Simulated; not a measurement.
Results of a calculation; reference values are marked as such.
Ga2+, 29 electrons, occupied as [Ar] 3d10 4s1.

Code: a radial shooting solver on a logarithmic mesh with Libxc functionals. Model: scalar-relativistic Kohn-Sham, TASK exchange with Perdew-Wang LDA correlation, spin-unpolarised, spherical densities, finite nucleus; meta-GGA in the generalised Kohn-Sham scheme; Fermi nuclear charge, rms radius 3.9973 fm.

Energy parts (Ry):
total: -3885.22098
kinetic: 3950.09824
electron-nucleus: -9322.50383
Hartree: 1636.50172
exchange-correlation: -149.31712

Orbitals (lengths in bohr, moments of r in powers of bohr; r(max) is where P^2 peaks):
\begin{tabular}{lrrrrr}
orbital & occ. & eigenvalue (Ry) & <r^2> & <r> & r(max) \\ \hline
1s & 2 & -755.6824 & 0.003189 & 0.04867 & 0.03180 \\
2s & 2 & -95.26788 & 0.05614 & 0.2181 & 0.1825 \\
2p & 6 & -83.07009 & 0.04470 & 0.1909 & 0.1464 \\
3s & 2 & -12.80263 & 0.4953 & 0.6545 & 0.5657 \\
3p & 6 & -9.06963 & 0.5473 & 0.6810 & 0.5681 \\
3d & 10 & -2.95660 & 0.8036 & 0.7895 & 0.5359 \\
4s & 1 & -1.86850 & 4.913 & 2.075 & 1.789 \\
\end{tabular}

The highest occupied level is 4s at -25.422 eV. The density falls to 0.001 e/bohr^3 at r = 3.30 bohr. For comparison, the ionisation energy in NIST's Atomic Spectra Database is 30.726 eV (measured). In exact Kohn-Sham theory the highest level is minus the ionisation energy, but local and semilocal functionals leave it too shallow, through self-interaction and a potential that decays too fast; potentials with the right tail come closer. Summed over all electrons, <r^2> = 17.61 bohr^2, which gives a Langevin (diamagnetic) susceptibility term of -13.9 x 10^-6 cm^3/mol. The electron density at the nucleus is 2.854e+04 e/bohr^3 (large components only).

Beside tabulated values, note that spin-unpolarised runs miss the spin-polarisation part of the exchange energy of open shells.

Time and hardware: the run behind this took 0.1 s on one thread (processor not recorded).
